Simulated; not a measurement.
Md II, 100 electrons, occupied as [Rn] 5f10.5 6d2 7s1 7p0.5 (fractional occupations, a model configuration). All-electron calculation, non-relativistic Kohn-Sham, r2SCAN, spin-polarised, spherical densities, point nucleus; open shells are filled with parallel spins first (spin-orbit coupling, left out, can overturn this in heavy ions); meta-GGA in the generalised Kohn-Sham scheme; relativity is left out, which matters for an element this heavy. Program: a radial shooting solver on a logarithmic mesh with Libxc functionals.

X-ray form factor f0, the Fourier transform of the density (f0(0) = 100):

sin(theta)/lambda (1/angstrom)  f0 (electrons)
0.05                                    98.536
0.1                                     94.909
0.15                                    90.357
0.2                                     85.537
0.25                                    80.698
0.3                                     76.013
0.4                                     67.563
0.5                                     60.501
0.6                                     54.580
0.8                                     45.238
1                                       38.471
1.25                                    32.305
1.5                                     27.324
2                                       19.423

Cost: the calculation behind this needed 0.38 s on one thread (processor not recorded).
